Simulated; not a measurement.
Results of a calculation; reference values are marked as such.
The seaborgium ion Sg4+, 102 electrons, occupied as [Hg] 5f14 6p5 6d3 (not the ground configuration). Level of theory: scalar-relativistic Kohn-Sham, XLYP, spin-unpolarised, spherical densities, finite nucleus; Fermi nuclear charge, rms radius 5.97 fm (estimated from 0.836 A^(1/3) + 0.57 fm) (a radial shooting solver on a logarithmic mesh with Libxc functionals).

X-ray form factor f0, the Fourier transform of the density (f0(0) = 102):

| sin(theta)/lambda (1/angstrom) | f0 (electrons) |
|---|---|
| 0.05 | 101.141 |
| 0.1 | 98.707 |
| 0.15 | 95.074 |
| 0.2 | 90.701 |
| 0.25 | 86.002 |
| 0.3 | 81.284 |
| 0.4 | 72.462 |
| 0.5 | 64.872 |
| 0.6 | 58.515 |
| 0.8 | 48.750 |
| 1 | 41.749 |
| 1.25 | 35.364 |
| 1.5 | 30.395 |
| 2 | 22.542 |

Timing: the run behind this took 0.18 s of wall time on one thread (processor not recorded).
